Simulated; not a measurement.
The calcium ion Ca+, configuration [Ar] 4p1 (not the ground configuration).

All-electron calculation, scalar-relativistic Kohn-Sham, PBEsol, spin-polarised, spherical densities, point nucleus; open shells are filled with parallel spins first. Program: a radial shooting solver on a logarithmic mesh with Libxc functionals.

Energy parts (Ry):
| part | energy |
|---|---|
| total | -1358.26697 |
| kinetic | 1367.33614 |
| electron-nucleus | -3216.85063 |
| Hartree | 561.09561 |
| exchange-correlation | -69.84809 |

Orbitals (lengths in bohr, moments of r in powers of bohr; r(max) is where P^2 peaks):
| orbital | occ. | eigenvalue (Ry) | <r^4> | r(max) |
|---|---|---|---|---|
| 1s up | 1 | -290.4897 | 0.0001631 | 0.05033 |
| 1s down | 1 | -290.4882 | 0.0001631 | 0.05033 |
| 2s up | 1 | -31.01652 | 0.04408 | 0.3002 |
| 2s down | 1 | -31.01511 | 0.04407 | 0.3002 |
| 2p up | 3 | -25.18881 | 0.03698 | 0.2467 |
| 2p down | 3 | -25.18688 | 0.03698 | 0.2467 |
| 3s up | 1 | -4.05000 | 3.843 | 0.9934 |
| 3s down | 1 | -4.04477 | 3.828 | 0.9936 |
| 3p up | 3 | -2.64907 | 6.235 | 1.047 |
| 3p down | 3 | -2.64295 | 6.163 | 1.047 |
| 4p up | 1 | -0.50129 | 677.9 | 3.865 |

The highest occupied level is 4p up at -6.820 eV. Summed over all electrons, <r^2> = 36.65 bohr^2, which gives a Langevin (diamagnetic) susceptibility term of -29 x 10^-6 cm^3/mol.

Cost: the run behind this took 0.09 s (wall time) on one thread (processor not recorded).
